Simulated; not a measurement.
Reactions of C2H7ClOSi, SMILES `CC(Cl)[SiH2]O`.

Gas-phase electronic energies from the program, PBE0-D4/def2-TZVP geometries. CCSD(T)/CBS is the MP2 limit (def2-TZVPP, def2-QZVPP) plus CCSD(T) − MP2 in def2-TZVPP, frozen cores. This one scheme is used for every species. Functionals use def2-TZVPP. For Se, V outer-core shells are correlated without core-valence functions, which leaves a few kJ/mol of doubt a bond. Scalar relativity is left out up to krypton. One conformer a species, not always the lowest.

```csv
reaction,MP2/CBS(def2) (eV),B2PLYP (eV),CCSD/CBS(def2) (eV),CCSD(T)/CBS(def2) (eV)
`CC(Cl)[SiH2]O` + `[SiH3]S` → `O[SiH2]S[SiH3]` + `CCCl`,-0.86,-0.82,-0.81,-0.81
`CC(Cl)[SiH2]O` → `CO[SiH](C)Cl`,-1.32,-1.37,-1.34,-1.31
`CC(Cl)[SiH2]O` → `CCCl` + `O[SiH]`,2.08,1.77,1.86,1.90
`CC(Cl)[SiH2]O` + CH₃SH → `CS[SiH2]O` + `CCCl`,-0.78,-0.77,-0.74,-0.74
`CC(Cl)[SiH2]O` → `C[Si](C)(O)Cl`,-2.51,-2.45,-2.46,-2.44
`CC(Cl)[SiH2]O` + H–F → `O[SiH2]C(F)Cl` + CH₄,0.73,0.45,0.61,0.62
`CC(Cl)[SiH2]O` + `[SiH3]C[SeH]` → `C[Se]C[SiH3]` + `O[SiH2]CCl`,0.06,0.05,0.08,0.08
`CC(Cl)[SiH2]O` + H₂O → `O[SiH2]C(O)Cl` + CH₄,0.52,0.32,0.46,0.45
`CC(Cl)[SiH2]O` + `[NH]=[V]([NH2])([OH])[Cl]` → `CC(Cl)[SiH2]Cl` + `[NH]=[V]([NH2])([OH])[OH]`,0.57,0.48,0.37,0.37
`CC(Cl)[SiH2]O` + `OC(O)F` → `O[SiH2]OC(O)F` + `CCCl`,-1.21,-1.27,-1.23,-1.20
```

Largest T1 diagnostic: 0.030, for `[NH]=[V]([NH2])([OH])[Cl]`, so its coupled-cluster energy is less sure.

Wall-clock times of runs on species here (2 to 12 atoms): PBE0-D4/def2-TZVPP single point (22 runs), 0.15 to 6 s each; PBE0-D4/def2-TZVP vibrational analysis (19 runs), 0.8 s to 3.5 min each. They ran on 2 to 4 threads of various AMD EPYC, Arm Neoverse and Intel Xeon processors (where recorded). Some hosts were shared, so the times are rough. The program was a development build.
